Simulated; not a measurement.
**Nudged elastic band run: AlBH5NS**

Input file:

```yaml
crystal:
  periodic: [false, false, false]
  atoms:
    - { symbol: B, position_ang: [-1.789542, 0.888134, 0.043127] }
    - { symbol: S, position_ang: [-0.999178, 0.416006, 1.579166] }
    - { symbol: Al, position_ang: [0.938407, -0.449732, 0.892155] }
    - { symbol: "N", position_ang: [1.284143, -0.66408, -0.826822] }
    - { symbol: H, position_ang: [-2.880933, 1.389474, 0.123714] }
    - { symbol: H, position_ang: [-1.269861, 0.725495, -1.032865] }
    - { symbol: H, position_ang: [1.987984, -0.879018, 1.983689] }
    - { symbol: H, position_ang: [2.152334, -1.051413, -1.185333] }
    - { symbol: H, position_ang: [0.665046, -0.421167, -1.59393] }
basis:
  gaussian: { orbitals: def2-SVP }
hamiltonian:
  xc: b3lyp
  dispersion: d4
neb:
  order_check: false
  images: 9
  f_tol: 0.03
  max_iterations: 60
  initial_path: idpp
  final_atoms:
    - { symbol: B, position_ang: [-1.78882552, 0.88742961, 0.04311295] }
    - { symbol: S, position_ang: [-1.00970677, 0.39588367, 1.57833392] }
    - { symbol: Al, position_ang: [0.93735738, -0.45083667, 0.89237766] }
    - { symbol: "N", position_ang: [1.28328998, -0.66497655, -0.82647005] }
    - { symbol: H, position_ang: [-1.25879861, 0.74457235, -1.03072855] }
    - { symbol: H, position_ang: [-2.88321188, 1.38291029, 0.12165935] }
    - { symbol: H, position_ang: [1.99193236, -0.86876429, 1.98373028] }
    - { symbol: H, position_ang: [2.15533997, -1.04260622, -1.18571991] }
    - { symbol: H, position_ang: [0.6610231, -0.4299132, -1.59339465] }
```

Run as:

```bash
$ dft run input.yaml --threads 1 --pin off --max-ram 2048MiB --backend cpu --events-out ev --progress --plain --runs-dir out
```

Output, in part (warnings, iteration lines, the closing report on the highest movable image, with atoms numbered from 0):

```
NEB end point (image 0): max|allowed force component| = 1.393e-2 eV/Å (the criterion of neb.relax_end_points is 1.000e-2)
NEB end point (image 10): max|allowed force component| = 1.570e-2 eV/Å (the criterion of neb.relax_end_points is 1.000e-2)
NEB iter   1: max|band force component| = 1.028e0 eV/Å  barrier→ = 0.5187 eV  barrier← = 0.5187 eV  Δτ_max = 0.1588 Å  (286 SCF iters)
NEB iter   2: max|band force component| = 9.672e-1 eV/Å  barrier→ = 0.4703 eV  barrier← = 0.4703 eV  Δτ_max = 0.1489 Å  (259 SCF iters)
NEB iter   3: max|band force component| = 5.853e-1 eV/Å  barrier→ = 0.4723 eV  barrier← = 0.4723 eV  Δτ_max = 0.2000 Å  (261 SCF iters)
NEB iter   4: max|band force component| = 2.325e-1 eV/Å  barrier→ = 0.4271 eV  barrier← = 0.4271 eV  CI = image 5  Δτ_max = 0.1823 Å  (262 SCF iters)
NEB iter   5: max|band force component| = 2.559e-1 eV/Å  barrier→ = 0.4279 eV  barrier← = 0.4278 eV  CI = image 5  Δτ_max = 0.0673 Å  (261 SCF iters)
NEB iter   6: max|band force component| = 1.654e-1 eV/Å  barrier→ = 0.4274 eV  barrier← = 0.4274 eV  CI = image 5  Δτ_max = 0.0692 Å  (246 SCF iters)
NEB iter   7: max|band force component| = 1.213e-1 eV/Å  barrier→ = 0.4267 eV  barrier← = 0.4267 eV  CI = image 5  Δτ_max = 0.0250 Å  (255 SCF iters)
NEB iter   8: max|band force component| = 9.374e-2 eV/Å  barrier→ = 0.4266 eV  barrier← = 0.4266 eV  CI = image 5  Δτ_max = 0.0231 Å  (229 SCF iters)
NEB iter   9: max|band force component| = 1.876e-1 eV/Å  barrier→ = 0.4266 eV  barrier← = 0.4266 eV  CI = image 5  Δτ_max = 0.0115 Å  (229 SCF iters)
NEB iter  10: max|band force component| = 5.815e-2 eV/Å  barrier→ = 0.4266 eV  barrier← = 0.4266 eV  CI = image 5  Δτ_max = 0.0231 Å  (222 SCF iters)
NEB iter  11: max|band force component| = 8.527e-2 eV/Å  barrier→ = 0.4265 eV  barrier← = 0.4265 eV  CI = image 5  Δτ_max = 0.0116 Å  (238 SCF iters)
NEB iter  12: max|band force component| = 4.834e-2 eV/Å  barrier→ = 0.4265 eV  barrier← = 0.4265 eV  CI = image 5  Δτ_max = 0.0054 Å  (202 SCF iters)
NEB iter  13: max|band force component| = 1.943e-2 eV/Å  barrier→ = 0.4265 eV  barrier← = 0.4265 eV  CI = image 5  Δτ_max = 0.0000 Å  (442 SCF iters)
Total energy: -19676.20809055 eV, -723.0873103148 hartree
Atom 0 at    -1.900107     0.078618    -0.244395 Å, force    -0.000950     0.001658    -0.001505 eV/Å
Atom 1 at    -1.288319    -0.796383     1.233263 Å, force     0.000851    -0.000825     0.000963 eV/Å
Atom 2 at     0.860695    -0.426607     0.966871 Å, force     0.000348     0.000014     0.001569 eV/Å
Atom 3 at     1.465064     0.245256    -0.555860 Å, force    -0.001227     0.000831    -0.003826 eV/Å
Atom 4 at    -2.162449     1.253508    -0.180293 Å, force     0.000349    -0.000465     0.000570 eV/Å
Atom 5 at    -2.074009    -0.524901    -1.274085 Å, force    -0.000037    -0.000409    -0.000303 eV/Å
Atom 6 at     1.822983    -0.779232     2.157029 Å, force     0.000275     0.000084    -0.000058 eV/Å
Atom 7 at     2.439234     0.483179    -0.721378 Å, force     0.000038    -0.000742     0.002180 eV/Å
Atom 8 at     0.925309     0.420261    -1.398251 Å, force     0.000354    -0.000146     0.000411 eV/Å
Dipole moment:     0.329689     0.162492    -0.306312 e Å
```

The forces met the threshold. A vibrational analysis at the climbing image gives one clearly imaginary mode, 358i cm⁻¹: a first-order saddle point.

Final band (atoms are numbered from 1 in the order of the input):

```
image  path coordinate (Å)  energy (kJ/mol)  dihedral H6–B1–S2–Al3 (°)
    0                 0.00              0.0                         -1
    1                 0.52              0.0                          2
    2                 1.04              4.8                         21
    3                 1.55             17.9                         44
    4                 2.07             33.6                         68
    5                 2.59             41.2                         93
    6                 3.10             33.7                        117
    7                 3.60             18.0                        141
    8                 4.11              5.1                        162
    9                 4.61              0.4                        177
   10                 5.12              0.0                        180
```

Time of the run: 2.5 min on 1 thread of AMD EPYC 9R45 96-Core Processor (Zen 5), with other jobs on the host, peak memory 0.2 GiB.
